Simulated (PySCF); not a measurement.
Species: Ti(C5H4Me)F3, C6H7F3Ti (singlet state).
Z-matrix (Å and degrees, PBE0-D3(BJ)/def2-SVP geometry), rows numbered from 1:
```
Ti
C   1  2.3527
C   2  1.4926  1  118.51
C   2  1.4195  1   72.57  3   122.77
C   4  1.4139  1   72.80  2  -116.72
C   5  1.4164  1   72.78  4  -115.84
C   6  1.4124  1   72.31  5  -116.07
H   3  1.0992  2  111.05  1   -57.48
H   3  1.1021  2  110.73  1  -177.18
H   3  1.0990  2  111.18  1    63.05
H   4  1.0893  1  117.08  2   121.10
H   5  1.0894  1  118.01  4   122.21
H   6  1.0893  1  117.83  5   121.76
H   7  1.0894  1  117.23  2  -121.07
F   1  1.7549  2   93.70  4   170.63
F   1  1.7535  2   98.65  4    66.33
F   1  1.7520  2  145.34  4   -65.71
```

The closed-shell ground state was solved at several levels (PySCF, density fitting, gas phase, non-relativistic).

```csv
level,basis functions,total energy (Eh),HOMO (eV),LUMO (eV),gap (eV),dipole (D)
PBE/pcSseg-1 (pcSseg-2 on Ti),261,-1381.2957,-6.50,-2.89,3.61,3.22
PBE/pcJ-1 (pcSseg-1 on Ti),358,-1381.2308,-6.50,-2.94,3.56,3.21
PBE0/def2-SVPD,279,-1380.8641,-7.66,-2.01,5.65,3.87
B3LYP/pcSseg-1 (pcSseg-2 on Ti),261,-1382.0966,-7.41,-2.21,5.20,3.60
```

**Question.** What might PBE0/pcSseg-1 (pcSseg-2 on Ti) (261 basis functions) give for the same quantities?

**Answer.** Total energy -1381.3071 Eh, HOMO -7.65 eV, LUMO -1.92 eV, gap 5.73 eV, dipole 3.61 D.

**Question.** Over all these levels, which gives the widest orbital gap and which the narrowest?

**Answer.** PBE0/pcSseg-1 (pcSseg-2 on Ti) (global hybrid, 25 % exact exchange) has the widest, 5.73 eV, and PBE/pcJ-1 (pcSseg-1 on Ti) (GGA) the narrowest, 3.56 eV. Functional and basis both differ between the two, so the spread mixes both effects.

**Question.** In the pcSseg-1 (pcSseg-2 on Ti) basis, how does the gap go with the fixed share of exact exchange?

**Answer.** PBE (0 %) 3.61 eV; B3LYP (20 %) 5.20 eV; PBE0 (25 %) 5.73 eV. Each rise in the share widens the gap here.

**Question.** How far do the dipole and the HOMO energy spread over the levels?

**Answer.** The dipole runs from 3.21 to 3.87 D (mean 3.50 D) and the HOMO from -7.66 to -6.50 eV.

Wall times with 17 atoms in the input: B3LYP/pcSseg-1 Ti:pcSseg-2 NMR shielding, 30 s; PBE0/pcSseg-1 Ti:pcSseg-2 NMR shielding, 45 s; PBE/pcSseg-1 Ti:pcSseg-2 NMR shielding, 45 s; PBE/pcJ-1 Ti:pcSseg-1 indirect spin-spin coupling, 57 s; TDDFT PBE0/def2-SVPD, 63 s. They ran on 2 threads of AMD EPYC 7R43. This isn't a like-for-like benchmark. The hosts were shared with other jobs.
